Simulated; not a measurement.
Input:

Input:
```yaml
crystal:
  periodic: [false, false, false]
  atoms:
    - {symbol: Cs, position_ang: [0.00000000, 0.00000000, 0.00000000]}
basis:
  gaussian:
    orbitals: def2-TZVPD
hamiltonian:
  xc: {name: wB97M-V}
total_charge: 1
scf: {lower_state_search: full}
```

### Question
Predict the final energy.

### Answer
-19.92911 Eh (wB97M-V/def2-TZVPD). The basis has 32 functions.
